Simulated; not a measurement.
`BC1[SiH2][SiH2]1` + `OC[SiH2]Br` → `BOC[SiH2]Br` + `C1[SiH2][SiH2]1`  (ligand exchange at a B–C bond)

Program: an electronic-structure code. Geometries: PBE0-D4/def2-TZVP. ΔE: electronic, gas phase. CBS: MP2 limit from def2 TZ/QZ plus the TZ coupled-cluster correction, frozen cores. DFT in def2-TZVPP. For Br outer-core shells are correlated without core-valence functions, which leaves a few kJ/mol of doubt a bond. Scalar relativity is left out up to krypton. Each species was taken in one conformer, which may not be the lowest.

```tsv
level	ΔE (kJ/mol)
r2SCAN	-85.9
PBE0	-82.9
```

(1) What does CCSD(T)/CBS give? (Estimate.)

Largest T1 diagnostic among the species: 0.014.

## Answers

(1) The program gave: -87.5 kJ/mol. The listed levels differ from it by 1.6, 4.6 kJ/mol.

In def2-TZVPP, CCSD(T) changes the Hartree–Fock value by +18.9 kJ/mol (the triples alone add +3.0 kJ/mol) and MP2 changes it by +23.1 kJ/mol.

CCSD(T)/CBS has its own doubt, a few kJ/mol and more with outer-core shells, so smaller differences from it don't rank the levels.

Wall times of runs on species here (9 to 11 atoms): PBE0-D4/def2-TZVPP single point (4 runs), 1.4 to 4.5 s each; CCSD(T)/def2-TZVPP single point (4 runs), 31 s to 7.1 min each. They ran on 2 to 4 threads of various AMD EPYC and Arm Neoverse processors. The hosts were shared, so the times are rough. The program was a development build.
